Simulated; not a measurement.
Consider the formal exchange of groups at the Se–Ga bond: `[F][Ga]([SH])[SeH]` + `N[SiH2]C=O` → `N[SiH2]C(=O)[SeH]` + `[F][GaH][SH]`.

Computed with an electronic-structure code on PBE0-D4/def2-TZVP structures; ΔE is electronic, products minus reactants. CBS: MP2 limit from def2 TZ/QZ plus the TZ coupled-cluster correction, frozen cores. Functionals use def2-TZVPP. B3LYP here is the variant with VWN-RPA as its local correlation; programs differ in this. For Ga, Se outer-core shells are correlated without core-valence functions, which leaves a few kJ/mol of doubt a bond. Scalar relativity is left out up to krypton. One conformer a species, not always the lowest.

```tsv
level	ΔE (kcal/mol)	difference from CCSD(T)/CBS
PBE-D4	14.5	-5.3
PBE0-D4	18.1	-1.7
ωB97X-V	19.6	-0.2
ωB97M-V	19.3	-0.5
PBE	14.8	-5.0
B3LYP	18.0	-1.8
MP2/def2-TZVPP	19.3	-0.5
SCS-MP2/def2-TZVPP	19.9	0.1
CCSD/def2-TZVPP	21.2	1.4
CCSD(T)/def2-TZVPP	19.5	-0.3
HF/def2-QZVPP	25.1	5.3
MP2/def2-QZVPP	19.3	-0.5
SCS-MP2/def2-QZVPP	19.9	0.1
HF/CBS(def2)	25.0	5.2
MP2/CBS(def2)	19.6	-0.2
CCSD/CBS(def2)	21.5	1.7
CCSD(T)/CBS	19.8	0
```

Largest T1 diagnostic among the species: 0.014.

In def2-TZVPP, CCSD(T) changes the Hartree–Fock value by −5.9 kcal/mol (the triples alone add −1.6 kcal/mol) and MP2 changes it by −6.2 kcal/mol. From PBE to PBE0 (25 % exact exchange), in def2-TZVPP and without D4, ΔE moves by +3.6 kcal/mol.

CCSD(T)/CBS has its own doubt, a few kJ/mol and more with outer-core shells, so smaller differences from it don't rank the levels.

Wall times of runs on species here (5 to 10 atoms): PBE-D4/def2-TZVPP single point (4 runs), 2.3 to 3 s each on 2 to 4 threads; PBE0-D4/def2-TZVP vibrational analysis (3 runs), 31 s to 1.9 min each on 2 threads, plus one NVIDIA H100 GPU for one of the runs. They ran on various AMD EPYC, Arm Neoverse and Intel Xeon processors (where recorded). Some hosts and some GPUs were shared, so the times are rough. The program was a development build.
